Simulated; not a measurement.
Values are calculated unless marked as measured or tabulated.
Species: Er2+. Configuration: [Xe] 4f12 (the NIST ground configuration).

Code: a radial shooting solver on a logarithmic mesh with Libxc functionals. Model: scalar-relativistic Kohn-Sham, r2SCAN, spin-polarised, spherical densities, finite nucleus; open shells are filled with parallel spins first (spin-orbit coupling, left out, can overturn this in heavy ions); meta-GGA in the generalised Kohn-Sham scheme; Fermi nuclear charge, rms radius 5.2516 fm.

Energy parts (hartree):
total: -13085.7463
kinetic: 14185.2638
electron-nucleus: -32079.8464
Hartree: 5086.6911
exchange-correlation: -277.8548

Orbitals (lengths in bohr, moments of r in powers of bohr; <r^-3> diverges for s and p1/2; r(max) is where P^2 peaks):
orbital,occ.,eigenvalue (hartree),<r^-3>,<r^2>,r(max),<1/r>
1s up,1,-2111.560,-,0.0005681,0.01286,77.54
1s down,1,-2111.560,-,0.0005681,0.01286,77.54
2s up,1,-356.0188,-,0.008833,0.07320,18.07
2s down,1,-356.0187,-,0.008833,0.07320,18.07
2p up,3,-314.8335,14320,0.007189,0.05956,16.67
2p down,3,-314.8333,14320,0.007189,0.05956,16.67
3s up,1,-80.50605,-,0.05790,0.2070,6.673
3s down,1,-80.46514,-,0.05786,0.2069,6.675
3p up,3,-67.91425,3095,0.05834,0.2037,6.227
3p down,3,-67.87330,3098,0.05830,0.2037,6.230
3d up,5,-52.13685,409.1,0.04877,0.1666,5.893
3d down,5,-52.10542,409.5,0.04872,0.1665,5.896
4s up,1,-16.50186,-,0.2917,0.4741,2.805
4s down,1,-16.41505,-,0.2917,0.4740,2.804
4p up,3,-12.34218,692.5,0.3306,0.4954,2.568
4p down,3,-12.25597,691.9,0.3307,0.4954,2.567
4d up,5,-6.74527,77.16,0.3960,0.5122,2.267
4d down,5,-6.65931,77.03,0.3967,0.5121,2.266
4f up,7,-0.66463,10.70,0.8807,0.5102,1.660
4f down,5,-0.58938,10.47,0.9453,0.5112,1.637
5s up,1,-2.50622,-,1.766,1.113,1.056
5s down,1,-2.46785,-,1.791,1.118,1.047
5p up,3,-1.54084,86.69,2.470,1.272,0.8819
5p down,3,-1.51576,84.20,2.512,1.280,0.8728
5d up,0,-0.47702,3.890,6.741,1.826,0.5406
5d down,0,-0.46847,3.720,6.944,1.848,0.5323
6s up,0,-0.50975,-,12.62,2.995,0.3774
6s down,0,-0.50461,-,12.85,3.025,0.3742

The highest occupied level is 4f down at -16.038 eV. The electron density at the nucleus is 9.193e+05 e/bohr^3 (large components only). Spin moment in Bohr magnetons: 2. The spin density at the nucleus is 3.623 e/bohr^3 (1s 0.002, 2s -0.275, 3s -8.016, 4s 2.277, 5s 9.636). For comparison, the ionisation energy in NIST's Atomic Spectra Database is 22.70 eV (semi-empirical). In exact Kohn-Sham theory the highest level is minus the ionisation energy, but local and semilocal functionals leave it too shallow, through self-interaction and a potential that decays too fast; potentials with the right tail come closer.

Cost: the run behind this needed 0.27 s of wall time on one thread (processor not recorded).
